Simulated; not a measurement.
Species: the lawrencium ion Lr72+. Configuration: [Ar] 3d10 4s2 4p1 (the NIST ground configuration).

Calculated with a radial shooting solver on a logarithmic mesh with Libxc functionals: scalar-relativistic Kohn-Sham, BLYP, spin-polarised, spherical densities, finite nucleus; open shells are filled with parallel spins first (spin-orbit coupling, left out, can overturn this in heavy ions); Fermi nuclear charge, rms radius 5.95 fm (estimated from 0.836 A^(1/3) + 0.57 fm).

Energy parts (eV):
total: -886323.23
kinetic: 1131303.91
electron-nucleus: -2133047.09
Hartree: 125911.18
exchange-correlation: -10491.24

Orbitals (lengths in bohr, moments of r in powers of bohr; <r^-3> diverges for s and p1/2):
orbital,occ.,eigenvalue (eV),<r^-3>
1s up,1,-158732.5,-
1s down,1,-158730.7,-
2s up,1,-34978.74,-
2s down,1,-34977.69,-
2p up,3,-28727.93,78540
2p down,3,-28726.41,78530
3s up,1,-12508.68,-
3s down,1,-12506.95,-
3p up,3,-10788.65,20890
3p down,3,-10786.66,20890
3d up,5,-9611.215,2077
3d down,5,-9609.418,2078
4s up,1,-6193.599,-
4s down,1,-6183.746,-
4p up,1,-5547.890,7683
4p down,0,-5537.561,7693

The highest occupied level is 4p up at -5547.9 eV. The density falls to 0.001 e/bohr^3 at r = 0.64 bohr. Spin moment in Bohr magnetons: 1.

Timing: the calculation behind this needed 0.16 s on one thread (processor not recorded).
